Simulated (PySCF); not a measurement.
**Working out the ionisation energy of Rn⁺**

Rn⁺ [Xe] 4f14 5d10 6s2 6p5 (2P) → Rn²⁺ [Xe] 4f14 5d10 6s2 6p4 (3P). Computed with PySCF 2.14 in def2-TZVPPD with the def2 core potential (60 electrons), with a scalar-relativistic core potential. Frozen: nothing. Energies in hartree (1 hartree = 27.21139 eV):

```csv
part,Rn⁺ (lower),Rn²⁺ (upper)
UHF,-287.147572,-286.455269
MP2 opposite-spin,-0.389285,-0.367658
MP2 same-spin,-0.225287,-0.215582
```

Question: What does Hartree-Fock give?

Answer: (-286.455269) − (-287.147572) = 0.692303 hartree = 18.839 eV.

Question: What do MP2 and SCS-MP2 (6/5 opposite-spin, 1/3 same-spin) give?

Answer: The opposite-spin parts differ by 0.589 eV and the same-spin parts by 0.264 eV. MP2: 18.839 + (0.589) + (0.264) = 19.692 eV. SCS-MP2: 18.839 + 1.2 × (0.589) + (0.264)/3 = 19.634 eV.

Reference: 18.99 ± 0.06 eV (theoretical estimate listed by NIST; NIST Atomic Spectra Database, ionization energies), between the lowest levels; spin-orbit coupling is absent from the calculation.

What remains against the reference includes basis incompleteness and correlation beyond second order.
